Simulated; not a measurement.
Consider the formal exchange of groups at the Si–B bond: `C[SiH](N)BF` + `CCOCN` → `C[SiH](N)CN` + `CCOBF`.

Gas-phase electronic energies from the program, PBE0-D4/def2-TZVP geometries. CCSD(T)/CBS is the MP2 limit (def2-TZVPP, def2-QZVPP) plus CCSD(T) − MP2 in def2-TZVPP, frozen cores. DFT in def2-TZVPP. Each species was taken in one conformer, which may not be the lowest.

`C[SiH](N)BF`:

Cartesian coordinates in Å:
```
C -0.410 -1.071 -1.177
Si -0.360 0.354 0.048
N -0.669 -0.052 1.695
B 1.473 1.241 0.009
F 1.894 1.833 -1.101
H -0.224 -0.710 -2.193
H 0.341 -1.830 -0.943
H -1.391 -1.555 -1.168
H -1.413 1.325 -0.378
H -1.563 -0.406 1.994
H 0.072 -0.398 2.282
H 2.250 1.267 0.932
```

`CCOCN`:

Z-matrix (Å, degrees):
```
C
C 1 1.507
H 1 1.092 2 110.6
H 1 1.092 2 110.5 3 -120.1
H 1 1.092 2 110.6 3 119.9
O 2 1.406 1 109.0 3 -60.0
H 2 1.102 1 110.4 3 179.0
H 2 1.102 1 110.4 3 61.0
C 6 1.416 2 112.6 1 180.0
N 9 1.419 6 112.1 2 180.0
H 9 1.099 6 109.2 2 58.9
H 9 1.099 6 109.2 2 -58.9
H 10 1.012 9 110.9 6 59.9
H 10 1.012 9 110.8 6 -59.9
```

`C[SiH](N)CN`:

Z-matrix (Å, degrees):
```
C
Si 1 1.863
H 1 1.093 2 111.7
H 1 1.093 2 110.4 3 -119.8
H 1 1.092 2 110.1 3 121.0
N 2 1.732 1 107.5 3 -58.7
C 2 1.879 1 112.2 3 -175.7
H 2 1.498 1 109.7 3 65.4
H 6 1.008 2 119.6 1 172.0
H 6 1.008 2 118.7 1 32.5
N 7 1.458 2 109.7 1 59.8
H 7 1.104 2 109.0 1 -173.8
H 7 1.097 2 107.7 1 -59.4
H 11 1.013 7 110.1 2 52.5
H 11 1.012 7 111.7 2 172.1
```

`CCOBF`:

Cartesian coordinates in Å:
```
C 1.195 0.925 0.003
C -0.188 0.518 0.448
O -0.859 -0.172 -0.597
B -1.165 -1.471 -0.500
F -1.772 -2.041 -1.532
H 1.686 1.505 0.788
H 1.145 1.536 -0.899
H 1.809 0.047 -0.209
H -0.791 1.398 0.687
H -0.142 -0.113 1.342
H -0.917 -2.132 0.469
```

Problem. Is it downhill or uphill in electronic energy at CCSD(T)/CBS, and by how much? (Best estimate.)

Solution. The calculation gave: Downhill: ΔE = -226.0 kJ/mol.

Problem. What do these levels give: ωB97M-V, B2PLYP, r2SCAN, SCS-MP2/def2-QZVPP, MP2/CBS(def2), CCSD/CBS(def2)? (An estimate is asked.)

Solution. Computed: ωB97M-V -229.3, B2PLYP -224.8, r2SCAN -223.6, SCS-MP2/def2-QZVPP -229.6, MP2/CBS(def2) -236.3, CCSD/CBS(def2) -226.1 kJ/mol.

Largest T1 diagnostic among the species: 0.012.

The D4 term adds −5.5 kJ/mol with B3LYP and −3.0 kJ/mol with PBE0; it sums over pairs of atoms, weighted by their polarisabilities, and B3LYP, whose exchange is more repulsive, gets the larger term. From PBE to PBE0 (25 % exact exchange), in def2-TZVPP and without D4, ΔE moves by −6.3 kJ/mol.

B3LYP here is the variant with VWN-RPA as its local correlation; programs differ in this.

Wall-clock times of runs on species here (11 to 15 atoms): PBE0-D4/def2-TZVPP single point (4 runs), 2.1 to 4.3 s each; B97M-V/def2-TZVPP single point, 8 s; wB97M-V/def2-TZVPP single point (4 runs), 9 to 17 s each; PBE0-D4/def2-TZVP relaxation (4 runs), 19 to 64 s each; PBE0-D4/def2-TZVP vibrational analysis, 2 min; CCSD(T)/def2-TZVPP single point (4 runs), 2.2 to 16 min each. They ran on 4 threads of Arm Neoverse V1 (where recorded). Some hosts were shared, so the times are rough. The program was a development build.
